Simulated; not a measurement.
Reaction (hydrogenolysis of a C–C bond): `CC(F)[SiH2]F` + H₂ → `FC[SiH2]F` + CH₄

Calculated with an electronic-structure code (gas phase, PBE0-D4/def2-TZVP geometries, no zero-point term in ΔE). CBS: MP2 limit from def2 TZ/QZ plus the TZ coupled-cluster correction, frozen cores. This one scheme is used for every species. Functionals use def2-TZVPP. B3LYP here is the variant with VWN-RPA as its local correlation; programs differ in this. Each species was taken in one conformer, which may not be the lowest.

```csv
level,ΔE (kJ/mol),difference from CCSD(T)/CBS
PBE-D4,-52.3,1.7
r2SCAN-D4,-53.7,0.3
PBE0-D4,-55.6,-1.6
B3LYP-D4,-57.3,-3.3
ωB97X-V,-54.4,-0.4
ωB97M-V,-54.7,-0.7
B2PLYP,-61.4,-7.4
PBE,-58.0,-4.0
r2SCAN,-55.2,-1.2
PBE0,-60.4,-6.4
B3LYP,-66.2,-12.2
HF/def2-TZVPP,-75.1,-21.1
MP2/def2-TZVPP,-52.8,1.2
SCS-MP2/def2-TZVPP,-56.7,-2.7
CCSD/def2-TZVPP,-59.5,-5.5
CCSD(T)/def2-TZVPP,-55.5,-1.5
HF/def2-QZVPP,-75.3,-21.3
MP2/def2-QZVPP,-52.0,2.0
SCS-MP2/def2-QZVPP,-56.0,-2.0
HF/CBS(def2),-75.3,-21.3
MP2/CBS(def2),-51.3,2.7
CCSD/CBS(def2),-58.0,-4.0
CCSD(T)/CBS,-54.0,0
```

Largest T1 diagnostic among the species: 0.011.

The D4 term adds +8.9 kJ/mol with B3LYP and +4.9 kJ/mol with PBE0; it sums over pairs of atoms, weighted by their polarisabilities, and B3LYP, whose exchange is more repulsive, gets the larger term. In def2-TZVPP, CCSD(T) changes the Hartree–Fock value by +19.6 kJ/mol (the triples alone add +4.0 kJ/mol) and MP2 changes it by +22.3 kJ/mol.

CCSD(T)/CBS has its own doubt, a few kJ/mol and more with outer-core shells, so smaller differences from it don't rank the levels.

Wall times of runs on species here (2 to 11 atoms): B97M-V/def2-TZVPP single point (3 runs), 0.15 to 9.5 s each on 2 threads; B3LYP-D4/def2-TZVPP single point (4 runs), 0.1 to 4 s each on 2 to 4 threads; wB97X-V/def2-TZVPP single point (4 runs), 0.15 to 8.5 s each on 2 to 4 threads; CCSD(T)/def2-TZVPP single point (4 runs), 0.1 s to 2.2 min each on 2 to 4 threads. They ran on Arm Neoverse V1 or Arm Neoverse V2 (where recorded). Some hosts were shared with other jobs. The program was a development build.
